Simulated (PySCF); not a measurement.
PySCF input file for C2H2F3, SMILES F[C](F)CF (connectivity only; charge and spin as stated), charge +1, multiplicity 1, CAM-B3LYP/def2-TZVP. The structure is a stationary point at ωB97X-D3(BJ)/def2-SVP. The spin state was assumed, not searched. The isomer is the one that the SMILES or the coordinates give; other isomers of the formula were not compared. Other conformers were not sampled.

```python
import numpy as np
from pyscf import gto, scf, dft, lo
from pyscf.data import radii
from pyscf.prop.polarizability import rks as pol

mol = gto.M(
    atom='''
    F    -0.19299624    1.79783090    0.00000000
    C     0.70111305    0.80791606   -0.00000000
    C     0.00679596   -0.50659476   -0.00000000
    F    -1.22879068   -0.60499122    0.00000000
    F     0.64701029   -1.57532782    0.00000000
    H     1.36276782    0.81723271    0.89462842
    H     1.36276782    0.81723271   -0.89462842
    ''',
    basis='def2-TZVP',
    charge=1,
    spin=0,
    symmetry=True,
    max_memory=1600,
    verbose=4,
)
mf = dft.RKS(mol, xc='cam-b3lyp').density_fit(auxbasis='def2-universal-jkfit')
mf.grids.level = 3
mf.conv_tol = 1e-10
mf.max_cycle = 100
mf.kernel()
mf.analyze()

# [left out here: the lines that compute and print the populations, bond orders and multipoles]
```

It prints:

```
PySCF version 2.14.0

[INPUT] verbose = 4
[INPUT] num. atoms = 7
[INPUT] num. electrons = 40
[INPUT] charge = 1
[INPUT] spin (= nelec alpha-beta = 2S) = 0
[INPUT] symmetry True subgroup None
[INPUT] Mole.unit = angstrom
[INPUT] Symbol           X                Y                Z      unit          X                Y                Z       unit  Magmom
[INPUT]  1 F     -0.192996240000   1.797830900000   0.000000000000 AA   -0.364710036671   3.397408019280   0.000000000000 Bohr   0.0
[INPUT]  2 C      0.701113050000   0.807916060000   0.000000000000 AA    1.324911646858   1.526740085038   0.000000000000 Bohr   0.0
[INPUT]  3 C      0.006795960000  -0.506594760000   0.000000000000 AA    0.012842503153  -0.957325352540   0.000000000000 Bohr   0.0
[INPUT]  4 F     -1.228790680000  -0.604991220000   0.000000000000 AA   -2.322077849618  -1.143267713566   0.000000000000 Bohr   0.0
[INPUT]  5 F      0.647010290000  -1.575327820000   0.000000000000 AA    1.222672247875  -2.976938136208   0.000000000000 Bohr   0.0
[INPUT]  6 H      1.362767820000   0.817232710000   0.894628420000 AA    2.575257951171   1.544346001936   1.690602697052 Bohr   0.0
[INPUT]  7 H      1.362767820000   0.817232710000  -0.894628420000 AA    2.575257951171   1.544346001936  -1.690602697052 Bohr   0.0

nuclear repulsion = 185.889367045245
point group symmetry = Cs
symmetry origin: [ 1.38272645e-09 -1.84363543e-09  0.00000000e+00]
symmetry axis x: [1.00000000e+00 5.21065636e-10 8.88296353e-19]
symmetry axis y: [ 5.21065636e-10 -1.00000000e+00 -6.87825495e-19]
symmetry axis z: [ 1.45039993e-18 -6.87825288e-19  1.00000000e+00]
num. orbitals of irrep A' = 111
num. orbitals of irrep A" = 56
number of shells = 63
number of NR pGTOs = 246
number of NR cGTOs = 167
basis = def2-TZVP
ecp = {}


[settings echo left out]
init E= -377.8589371727
HOMO (A") = -0.402005657267994  LUMO (A") = -0.0516911626114265  gap/eV = 9.53254
cycle= 1 E= -376.428785508335  delta_E= 1.43  |g|= 0.986  |ddm|=  2.1
HOMO (A") = -0.628793112166065  LUMO (A") = -0.473539697946743  gap/eV = 4.22466
cycle= 2 E= -376.32279523941  delta_E= 0.106  |g|=  1.4  |ddm|= 1.18
HOMO (A") = -0.694101322553885  LUMO (A") = -0.356246752704595  gap/eV = 9.19349
cycle= 3 E= -376.618653768781  delta_E= -0.296  |g|= 0.122  |ddm|= 0.585
HOMO (A") = -0.679415763908099  LUMO (A") = -0.323384982138705  gap/eV = 9.68809
cycle= 4 E= -376.620592971166  delta_E= -0.00194  |g|= 0.0295  |ddm|= 0.0707
HOMO (A") = -0.678959901013153  LUMO (A") = -0.324298474795961  gap/eV = 9.65083
cycle= 5 E= -376.620701884743  delta_E= -0.000109  |g|= 0.0151  |ddm|= 0.0254
HOMO (A") = -0.679534094794261  LUMO (A") = -0.324108412862284  gap/eV = 9.67163
cycle= 6 E= -376.620732914494  delta_E= -3.1e-05  |g|= 0.00308  |ddm|= 0.00693
HOMO (A") = -0.679639249500402  LUMO (A") = -0.323870976553878  gap/eV = 9.68095
cycle= 7 E= -376.620734626034  delta_E= -1.71e-06  |g|= 0.000784  |ddm|= 0.00232
HOMO (A") = -0.679518021939204  LUMO (A") = -0.323977278196947  gap/eV = 9.67476
cycle= 8 E= -376.6207347899  delta_E= -1.64e-07  |g|= 0.000252  |ddm|= 0.000738
HOMO (A") = -0.679568446459315  LUMO (A") = -0.324005947964918  gap/eV = 9.67535
cycle= 9 E= -376.620734812363  delta_E= -2.25e-08  |g|= 8.94e-05  |ddm|= 0.000268
HOMO (A") = -0.679557773388063  LUMO (A") = -0.324003558948878  gap/eV = 9.67512
cycle= 10 E= -376.620734814818  delta_E= -2.45e-09  |g|= 4.77e-05  |ddm|= 9.26e-05
HOMO (A") = -0.67955791196364  LUMO (A") = -0.324004220263042  gap/eV = 9.67511
cycle= 11 E= -376.62073481546  delta_E= -6.42e-10  |g|= 1e-05  |ddm|= 4.33e-05
HOMO (A") = -0.679557520158233  LUMO (A") = -0.324005935644145  gap/eV = 9.67505
cycle= 12 E= -376.620734815502  delta_E= -4.21e-11  |g|= 3.51e-06  |ddm|= 1.55e-05
HOMO (A") = -0.679557723653632  LUMO (A") = -0.324005219607888  gap/eV = 9.67508
Extra cycle  E= -376.620734815501  delta_E= 7.96e-13  |g|= 4.24e-06  |ddm|= 3.64e-06
converged SCF energy = -376.620734815501
**** SCF Summaries ****
Total Energy =                        -376.620734815501066
Nuclear Repulsion Energy =             185.889367045245137
One-electron Energy =                 -878.639601182419938
Two-electron Energy =                  316.129499321673734
Two-electron Coulomb Energy =          358.677067695988569
DFT Exchange-Correlation Energy =      -42.547568374314849
HOMO-LUMO gap [eV] =                     9.675076437966355
Wave-function symmetry = A'
occupancy for each irrep:     A'   A"
                              16    4
**** MO energy ****
MO #1 (A' #1), energy= -25.1422312270932 occ= 2
MO #2 (A' #2), energy= -25.1419939117204 occ= 2
MO #3 (A' #3), energy= -25.0010283208549 occ= 2
MO #4 (A' #4), energy= -10.8066763698209 occ= 2
MO #5 (A' #5), energy= -10.622058955138 occ= 2
MO #6 (A' #6), energy= -1.74632269150462 occ= 2
MO #7 (A' #7), energy= -1.67634536716086 occ= 2
MO #8 (A' #8), energy= -1.55205986705927 occ= 2
MO #9 (A' #9), energy= -1.15509591364879 occ= 2
MO #10 (A' #10), energy= -1.05279092284973 occ= 2
[...]
MO #160 (A' #104), energy= 8.74334901166351 occ= 0
MO #161 (A' #105), energy= 8.78103022728259 occ= 0
MO #162 (A' #106), energy= 8.85467440889422 occ= 0
MO #163 (A' #107), energy= 22.1435159708298 occ= 0
MO #164 (A' #108), energy= 22.8909481648671 occ= 0
MO #165 (A' #109), energy= 56.6989963035473 occ= 0
MO #166 (A' #110), energy= 56.902589824622 occ= 0
MO #167 (A' #111), energy= 56.9986112124491 occ= 0
 ** Mulliken pop on meta-lowdin orthogonal AOs  **
 ** Mulliken pop  **
pop of  0 F 1s            1.99996
pop of  0 F 2s            1.82690
pop of  0 F 3s            0.00444
pop of  0 F 4s            0.00057
pop of  0 F 5s            0.00002
pop of  0 F 2px           1.73853
pop of  0 F 2py           1.68786
pop of  0 F 2pz           1.95351
pop of  0 F 3px           0.00337
pop of  0 F 3py           0.00267
pop of  0 F 3pz           0.00374
pop of  0 F 4px           0.00015
pop of  0 F 4py           0.00020
pop of  0 F 4pz           0.00010
pop of  0 F 3dxy          0.00390
pop of  0 F 3dyz          0.00115
pop of  0 F 3dz^2         0.00142
pop of  0 F 3dxz          0.00065
pop of  0 F 3dx2-y2       0.00198
pop of  0 F 4dxy          0.00042
pop of  0 F 4dyz          0.00012
pop of  0 F 4dz^2         0.00016
pop of  0 F 4dxz          0.00007
pop of  0 F 4dx2-y2       0.00020
pop of  0 F 4f-3          0.00010
pop of  0 F 4f-2          0.00005
pop of  0 F 4f-1          0.00006
pop of  0 F 4f+0          0.00003
pop of  0 F 4f+1          0.00004
pop of  0 F 4f+2          0.00000
pop of  0 F 4f+3          0.00013
pop of  1 C 1s            1.99989
pop of  1 C 2s            0.97744
pop of  1 C 3s            0.00628
pop of  1 C 4s            0.00149
pop of  1 C 5s            0.00016
pop of  1 C 2px           0.94958
pop of  1 C 2py           0.76853
pop of  1 C 2pz           1.17618
pop of  1 C 3px           0.01044
pop of  1 C 3py           0.01274
pop of  1 C 3pz           0.00658
pop of  1 C 4px           0.00085
pop of  1 C 4py           0.00100
pop of  1 C 4pz           0.00119
pop of  1 C 3dxy          0.00349
pop of  1 C 3dyz          0.00394
pop of  1 C 3dz^2         0.00283
pop of  1 C 3dxz          0.00343
pop of  1 C 3dx2-y2       0.00504
pop of  1 C 4dxy          0.00055
pop of  1 C 4dyz          0.00030
pop of  1 C 4dz^2         0.00014
pop of  1 C 4dxz          0.00014
pop of  1 C 4dx2-y2       0.00047
pop of  1 C 4f-3          0.00033
pop of  1 C 4f-2          0.00015
pop of  1 C 4f-1          0.00011
pop of  1 C 4f+0          0.00013
pop of  1 C 4f+1          0.00150
pop of  1 C 4f+2          0.00010
pop of  1 C 4f+3          0.00091
pop of  2 C 1s            1.99990
pop of  2 C 2s            0.90406
pop of  2 C 3s            0.01305
pop of  2 C 4s            0.00142
pop of  2 C 5s            0.00033
pop of  2 C 2px           0.72653
pop of  2 C 2py           0.87309
pop of  2 C 2pz           0.57132
pop of  2 C 3px           0.01745
pop of  2 C 3py           0.01648
pop of  2 C 3pz           0.00761
pop of  2 C 4px           0.00243
pop of  2 C 4py           0.00148
pop of  2 C 4pz           0.00049
pop of  2 C 3dxy          0.00533
pop of  2 C 3dyz          0.00280
pop of  2 C 3dz^2         0.00149
pop of  2 C 3dxz          0.00584
pop of  2 C 3dx2-y2       0.00410
pop of  2 C 4dxy          0.00120
pop of  2 C 4dyz          0.00029
pop of  2 C 4dz^2         0.00010
pop of  2 C 4dxz          0.00031
pop of  2 C 4dx2-y2       0.00125
pop of  2 C 4f-3          0.00077
pop of  2 C 4f-2          0.00017
pop of  2 C 4f-1          0.00087
pop of  2 C 4f+0          0.00080
pop of  2 C 4f+1          0.00079
pop of  2 C 4f+2          0.00019
pop of  2 C 4f+3          0.00139
pop of  3 F 1s            1.99996
pop of  3 F 2s            1.78436
pop of  3 F 3s            0.00476
pop of  3 F 4s            0.00072
pop of  3 F 5s            0.00003
pop of  3 F 2px           1.54344
pop of  3 F 2py           1.91931
pop of  3 F 2pz           1.75348
pop of  3 F 3px           0.00425
pop of  3 F 3py           0.00678
pop of  3 F 3pz           0.00384
pop of  3 F 4px           0.00029
pop of  3 F 4py           0.00015
pop of  3 F 4pz           0.00016
pop of  3 F 3dxy          0.00290
pop of  3 F 3dyz          0.00005
pop of  3 F 3dz^2         0.00198
pop of  3 F 3dxz          0.00338
pop of  3 F 3dx2-y2       0.00613
pop of  3 F 4dxy          0.00031
pop of  3 F 4dyz          0.00001
pop of  3 F 4dz^2         0.00025
pop of  3 F 4dxz          0.00028
pop of  3 F 4dx2-y2       0.00071
pop of  3 F 4f-3          0.00013
pop of  3 F 4f-2          0.00001
pop of  3 F 4f-1          0.00000
pop of  3 F 4f+0          0.00005
pop of  3 F 4f+1          0.00015
pop of  3 F 4f+2          0.00010
pop of  3 F 4f+3          0.00031
pop of  4 F 1s            1.99996
pop of  4 F 2s            1.78734
pop of  4 F 3s            0.00476
pop of  4 F 4s            0.00075
pop of  4 F 5s            0.00003
pop of  4 F 2px           1.82489
pop of  4 F 2py           1.63904
pop of  4 F 2pz           1.76929
pop of  4 F 3px           0.00609
pop of  4 F 3py           0.00425
pop of  4 F 3pz           0.00331
pop of  4 F 4px           0.00018
pop of  4 F 4py           0.00027
pop of  4 F 4pz           0.00016
pop of  4 F 3dxy          0.00539
pop of  4 F 3dyz          0.00248
pop of  4 F 3dz^2         0.00195
pop of  4 F 3dxz          0.00084
pop of  4 F 3dx2-y2       0.00342
pop of  4 F 4dxy          0.00061
pop of  4 F 4dyz          0.00022
pop of  4 F 4dz^2         0.00024
pop of  4 F 4dxz          0.00007
pop of  4 F 4dx2-y2       0.00039
pop of  4 F 4f-3          0.00012
pop of  4 F 4f-2          0.00008
pop of  4 F 4f-1          0.00011
pop of  4 F 4f+0          0.00005
pop of  4 F 4f+1          0.00004
pop of  4 F 4f+2          0.00003
pop of  4 F 4f+3          0.00030
pop of  5 H 1s            0.77310
pop of  5 H 2s            0.00802
pop of  5 H 3s            0.00381
pop of  5 H 2px           0.00058
pop of  5 H 2py           0.00037
pop of  5 H 2pz           0.00078
pop of  6 H 1s            0.77310
pop of  6 H 2s            0.00802
pop of  6 H 3s            0.00381
pop of  6 H 2px           0.00058
pop of  6 H 2py           0.00037
pop of  6 H 2pz           0.00078
 [note: PySCF takes these on meta-Lowdin orbitals]
 ** Mulliken atomic charges  **
charge of    0F =     -0.23251
charge of    1C =      0.06410
charge of    2C =      0.83668
charge of    3F =     -0.03829
charge of    4F =     -0.05667
charge of    5H =      0.21334
charge of    6H =      0.21334

WARN: System has nonzero charge 1; the dipole moment is origin-dependent.
Location of origin: [0. 0. 0.]

Dipole moment(X, Y, Z, Debye):  2.33708, -1.23763, -0.00000
Mulliken charges [-0.121  -0.0131  0.5394  0.0747  0.0538  0.2331  0.2331] spin [0. 0. 0. 0. 0. 0. 0.]
lowdin charges [ 0.2197 -0.2821 -0.2823  0.4836  0.4624  0.1993  0.1993] spin [0. 0. 0. 0. 0. 0. 0.]
meta_lowdin charges [-0.2325  0.0641  0.8367 -0.0383 -0.0567  0.2133  0.2133] spin [0. 0. 0. 0. 0. 0. 0.]
IAO charges [-0.2464  0.0134  0.8759 -0.0565 -0.0756  0.2446  0.2446] spin [0. 0. 0. 0. 0. 0. 0.]
bond order F1-C2: Mayer 1.126, Wiberg (Lowdin) 1.810
bond order F1-C3: Mayer 0.021, Wiberg (Lowdin) 0.140
bond order C2-C3: Mayer 1.023, Wiberg (Lowdin) 1.284
bond order C2-F4: Mayer 0.007, Wiberg (Lowdin) 0.122
bond order C3-F4: Mayer 1.436, Wiberg (Lowdin) 2.171
bond order C2-F5: Mayer 0.013, Wiberg (Lowdin) 0.122
bond order C3-F5: Mayer 1.404, Wiberg (Lowdin) 2.139
bond order F4-F5: Mayer 0.039, Wiberg (Lowdin) 0.134
bond order C2-H6: Mayer 0.886, Wiberg (Lowdin) 0.811
bond order C3-H6: Mayer 0.039, Wiberg (Lowdin) 0.121
bond order C2-H7: Mayer 0.886, Wiberg (Lowdin) 0.811
bond order C3-H7: Mayer 0.039, Wiberg (Lowdin) 0.121
dipole / D [ 2.3371 -1.2376  0.    ] traceless quadrupole (Buckingham) / D A [[ 2.1163  3.976   0.    ]
 [ 3.976  -1.5884 -0.    ]
 [ 0.     -0.     -0.5279]]
ESP charges [-0.1042 -0.0104  0.6564  0.056   0.0089  0.1966  0.1966]
Isotropic polarizability 23.7521312453
Polarizability anisotropy 8.46134920186
```

Self-consistency was reached.
